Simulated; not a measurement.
Lr2+, configuration [Rn] 5f14 7s1.

Method: Dirac Kohn-Sham, PBE, spin-unpolarised, spherical densities, finite nucleus; Fermi nuclear charge, rms radius 5.95 fm (estimated from 0.836 A^(1/3) + 0.57 fm); computed with a radial shooting solver on a logarithmic mesh with Libxc functionals.

Energy parts (eV):
| part | energy |
|---|---|
| total | -1026570.64 |
| kinetic | 1351033.51 |
| electron-nucleus | -2736135.53 |
| Hartree | 374694.55 |
| exchange-correlation | -16163.18 |

Orbitals (lengths in bohr, moments of r in powers of bohr):
orbital  occ.  eigenvalue (eV)   <1/r>  small-component weight
1s1/2       2        -153267.6   152.6                1.67e-01
2s1/2       2        -29954.53   39.72                4.03e-02
2p1/2       2        -29057.03   39.87                4.06e-02
2p3/2       4        -22226.95   26.01                3.25e-02
3s1/2       2        -7834.010   14.21                1.40e-02
3p1/2       2        -7409.564   14.16                1.41e-02
3p3/2       4        -5790.163   10.47                1.16e-02
3d3/2       4        -5123.687   10.38                1.15e-02
3d5/2       6        -4820.163   9.735                1.10e-02
4s1/2       2        -2132.521   6.091                5.32e-03
4p1/2       2        -1931.841   5.992                5.23e-03
4p3/2       4        -1486.452   4.732                4.30e-03
4d3/2       4        -1170.906   4.562                4.08e-03
4d5/2       6        -1093.297   4.334                3.87e-03
4f5/2       6        -677.5352   4.103                3.53e-03
4f7/2       8        -655.6005   4.018                3.44e-03
5s1/2       2        -510.8057   2.780                1.89e-03
5p1/2       2        -426.0487   2.670                1.78e-03
5p3/2       4        -307.8002   2.182                1.42e-03
5d3/2       4        -183.9916   1.964                1.19e-03
5d5/2       6        -166.6876   1.870                1.11e-03
5f5/2       6         -29.4051   1.369                6.39e-04
5f7/2       8         -26.7448   1.325                6.05e-04
6s1/2       2         -86.5852   1.155                4.62e-04
6p1/2       2         -60.6834   1.031                3.75e-04
6p3/2       4         -42.1152  0.8202                2.52e-04
7s1/2       1         -18.2111  0.4207                6.93e-05

The highest occupied level is 7s1/2 at -18.211 eV. The electron density at the nucleus is 1.574e+07 e/bohr^3.

The run behind this took 0.16 s on one thread (processor not recorded).
